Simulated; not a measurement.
Coherent X-ray form factor from a spherical all-electron density. Method: Dirac Kohn-Sham, LDA (Slater exchange, Perdew-Wang correlation), spin-unpolarised, spherical densities, finite nucleus; Fermi nuclear charge, rms radius of each element as measured or else 0.836 A^(1/3) + 0.57 fm; computed with a radial shooting solver on a logarithmic mesh with Libxc functionals.

sin(theta)/lambda (1/angstrom)  f0 (electrons)
0.05                                    84.082
0.1                                     81.542
0.15                                    77.914
0.2                                     73.799
0.25                                    69.665
0.3                                     65.764
0.4                                     58.883
0.5                                     53.019
0.6                                     47.919
0.8                                     39.653
1                                       33.395
1.25                                    27.305
1.5                                     22.574
2                                       16.645

The species is in the configuration that NIST lists as its ground one. Which atom or ion scatters so?

Answer. The radium ion Ra3+, [Hg] 6p5. Extrapolating in s^2 from the first two rows gives f0(0) = 84.9, near the electron count 85; among species with that count, the fall with angle is slower the higher Z, and the table is that of Z = 88; from so few rows the species is fixed only to a neighbour or two.

The calculation behind this took 0.22 s on one thread (processor not recorded).
